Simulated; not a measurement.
Results of a calculation; reference values are marked as such.
All-electron atom: Db3+ in [Rn] 5f14 6d2. Code: a radial shooting solver on a logarithmic mesh with Libxc functionals. Model: Dirac Kohn-Sham, PBE, spin-unpolarised, spherical densities, finite nucleus; open shells are shared between the two j in proportion to 2j + 1; Fermi nuclear charge, rms radius 5.96 fm (estimated from 0.836 A^(1/3) + 0.57 fm).

Spin-orbit splittings of the eigenvalues, e(l+1/2) - e(l-1/2), with zeta = 2 splitting/(2l+1) and mean radii in bohr:

| shell | occ. | splitting (eV) | zeta (eV) | <r> j=l-1/2 | <r> j=l+1/2 |
|---|---|---|---|---|---|
| 2p | 6 | 7571 | 5048 | 0.03592 | 0.04810 |
| 3p | 6 | 1803 | 1202 | 0.1111 | 0.1328 |
| 3d | 10 | 331.9 | 132.8 | 0.1136 | 0.1197 |
| 4p | 6 | 500.1 | 333.4 | 0.2531 | 0.2937 |
| 4d | 10 | 85.91 | 34.36 | 0.2861 | 0.2974 |
| 4f | 14 | 24.53 | 7.009 | 0.2781 | 0.2834 |
| 5p | 6 | 135.1 | 90.08 | 0.5285 | 0.6119 |
| 5d | 10 | 19.69 | 7.876 | 0.6598 | 0.6871 |
| 5f | 14 | 3.344 | 0.9555 | 0.8851 | 0.9106 |
| 6p | 6 | 22.97 | 15.31 | 1.216 | 1.467 |
| 6d | 2 | ? | ? | 2.008 | 2.115 |

Estimate the 6d splitting.

Answer. 1.651 eV (zeta = 0.6606 eV).

Cost: the calculation behind this took 0.28 s (wall time) on one thread (processor not recorded).
